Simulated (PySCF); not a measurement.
C₆H₁₀ (SMILES C=C=CCCC), singlet, at a GFN2-xTB geometry. Base run: DF-PBE/def2-SV(P) (PySCF).

PySCF was given this input:
```python
from pyscf import gto, scf, dft

mol = gto.M(
    atom='''
C     2.720944    0.540257   -0.249074
C     1.581975   -0.029405   -0.481912
C     0.440570   -0.606334   -0.693360
C    -0.509888   -1.027597    0.392104
C    -1.853636   -0.302895    0.271957
C    -1.709514    1.197542    0.492515
H     3.627924   -0.030138   -0.122583
H     2.817093    1.612717   -0.181330
H     0.111734   -0.799888   -1.707280
H    -0.677876   -2.106029    0.313558
H    -0.066678   -0.820989    1.368038
H    -2.275380   -0.486754   -0.719267
H    -2.546023   -0.714718    1.010036
H    -2.672550    1.693608    0.394552
H    -1.317369    1.399091    1.487152
H    -1.023580    1.623685   -0.236255
''',
    basis='def2-sv(p)',
    charge=0,
    spin=0,
    verbose=4,
    max_memory=1800,
)

mf = dft.RKS(mol)
mf.xc = 'pbe'
mf = mf.density_fit(auxbasis='def2-universal-jkfit')
mf.kernel()
```

All variants below ran on the same shared machine, one core each. Differences are taken from the largest basis of the def2 family in the series, which isn't the basis-set limit (def2-TZVPP: -6.045 eV). The cheapest run took very roughly 28 core-seconds.

| setting | basis functions | cost, times the cheapest (rough) | difference in HOMO energy (eV) |
|---|---|---|---|
| def2-SV(P) | 104 | 1 | 0.068 |
| def2-SVP | 134 | 1 | 0.083 |
| def2-TZVP | 246 | 3 | 0.001 |
| def2-TZVPP | 326 | 4 | reference |

Times come from a shared machine, hold the start-up and are rough.
